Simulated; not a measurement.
Spin polarisation of the 5f3 shell in U. Start: [Rn] 5f(up 1.5, down 1.5) 6d(up 0.5, down 0.5) 7s2; electrons of 5f are moved from spin down to spin up, other shells keep equal spins. Method: scalar-relativistic Kohn-Sham, LDA (Slater exchange, Perdew-Wang correlation), spin-polarised, spherical densities, finite nucleus; Fermi nuclear charge, rms radius of each element as measured or else 0.836 A^(1/3) + 0.57 fm; computed with a radial shooting solver on a logarithmic mesh with Libxc functionals.

moment (Bohr magnetons)  E - E(0) (eV)  e(5f up) (eV)  e(5f down) (eV)  6d down minus up (eV)  7s down minus up (eV)
0                                0.000         -3.503           -3.503                  0.000                  0.000
0.75                            -0.067         -3.675           -3.316                  0.115                  0.055
1.5                             -0.270         -3.831           -3.113                  0.230                  0.111
2.25                            -0.607         -3.972           -2.895                  0.345                  0.167
3                               -1.078         -4.095           -2.660                  0.461                  0.224

At moment 3 the spin-polarisation energy is -1.078 eV and the 5f exchange splitting 1.435 eV, that is 0.478 eV per Bohr magneton; E = -I m^2/4 would give I = 0.479 eV.

Cost: 5 timed runs behind this needed 0.43 to 0.44 s of wall time each (median 0.43 s), on one thread (processor not recorded).
